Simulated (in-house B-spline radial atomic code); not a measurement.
Checks on a self-consistent run for Cf+, [Xe] 4f14 (5d3/2)4 (5d5/2)5 (5f5/2)5 (5f7/2)5 6s2 6p6 7s1 (8g7/2)1. Computed with a radial B-spline atomic code at the basis-set limit: Dirac-Hartree-Fock, average of the jj configuration, Fermi nucleus of rms radius 5.84348 fm.

| orbital | q | ε (Eh) | <1/r> | <r²> | small-component weight |
| --- | --- | --- | --- | --- | --- |
| 1s1/2 | 2 | -4997.94747 | 137.731 | 0.000218054 | 0.14777 |
| 2s1/2 | 2 | -964.73809 | 35.3558 | 0.00317487 | 0.035305 |
| 2p1/2 | 2 | -931.51803 | 35.3195 | 0.00215817 | 0.03549 |
| 2p3/2 | 4 | -737.78865 | 24.5179 | 0.00331297 | 0.029186 |
| 3s1/2 | 2 | -252.38619 | 12.7717 | 0.0205692 | 0.012246 |
| 3p1/2 | 2 | -237.22205 | 12.6756 | 0.0183777 | 0.012208 |
| 3p3/2 | 4 | -191.41932 | 9.81985 | 0.0243887 | 0.010368 |
| 3d3/2 | 4 | -167.91610 | 9.70232 | 0.0182026 | 0.010223 |
| 3d5/2 | 6 | -159.02346 | 9.16485 | 0.0197853 | 0.0097774 |
| 4s1/2 | 2 | -69.03552 | 5.46715 | 0.0940964 | 0.0045297 |
| 4p1/2 | 2 | -62.01641 | 5.35807 | 0.0931744 | 0.0044319 |
| 4p3/2 | 4 | -49.54620 | 4.40734 | 0.118351 | 0.0037691 |
| 4d3/2 | 4 | -38.46565 | 4.22646 | 0.115959 | 0.003541 |
| 4d5/2 | 6 | -36.19525 | 4.03365 | 0.124064 | 0.0033692 |
| 4f5/2 | 6 | -21.60137 | 3.78195 | 0.113517 | 0.003012 |
| 4f7/2 | 8 | -20.96958 | 3.71074 | 0.11716 | 0.0029428 |
| 5s1/2 | 2 | -16.95204 | 2.44525 | 0.392949 | 0.0015069 |
| 5p1/2 | 2 | -14.04886 | 2.33226 | 0.421927 | 0.0014062 |
| 5p3/2 | 4 | -10.81215 | 1.98256 | 0.532646 | 0.0011705 |
| 5d3/2 | 4 | -6.51944 | 1.76011 | 0.654278 | 0.00095682 |
| 5d5/2 | 5 | -5.96161 | 1.69126 | 0.699689 | 0.00090671 |
| 5f5/2 | 5 | -1.23121 | 1.21911 | 1.39627 | 0.00050357 |
| 5f7/2 | 5 | -1.10469 | 1.17275 | 1.52667 | 0.00046978 |
| 6s1/2 | 2 | -3.20395 | 1.02887 | 1.90509 | 0.0003709 |
| 6p1/2 | 2 | -2.23856 | 0.931789 | 2.29748 | 0.0003127 |
| 6p3/2 | 4 | -1.65639 | 0.770363 | 3.15227 | 0.00022348 |
| 7s1/2 | 1 | -0.68206 | 0.377159 | 12.22 | 5.5247e-05 |
| 8g7/2 | 1 | -0.03129 | 0.0313761 | 2081.67 | 8.3886e-07 |

Electron-electron repulsion V_ee = 11624.1470 hartree.

Problem. What total energy follows from the eigenvalues?

Solution. The eigenvalues count the repulsion twice, so E = Σqε - V_ee = -21429.988 - 11624.147 = -33054.135 hartree; the run printed -33054.135.

Problem. Does the Dirac virial theorem hold?

Solution. For a point nucleus E = -2c²Σq·w, with w the small-component weight. Here Σq·w = 0.87887 and c = 137.0360, so the ratio E/(-2c²Σq·w) is 1.001389; the finite nucleus accounts for the departure from 1.

Problem. What diamagnetic shielding (Lamb formula) and susceptibility (Langevin formula) do the radii give?

Solution. σ = (α²/3)Σq<1/r> = 883.976/(3·137.036²) = 15691 ppm, and χ = -0.79199×10⁻⁶·Σq<r²> = -1698×10⁻⁶ cm³/mol with Σq<r²> = 2143.5 bohr². Both are non-relativistic formulas without the paramagnetism of open shells; for so heavy an element the full relativistic shielding is larger by tens of per cent and can be twice as large.

Cost: the calculation behind this took 7.9 s of wall time on one thread (processor not recorded).
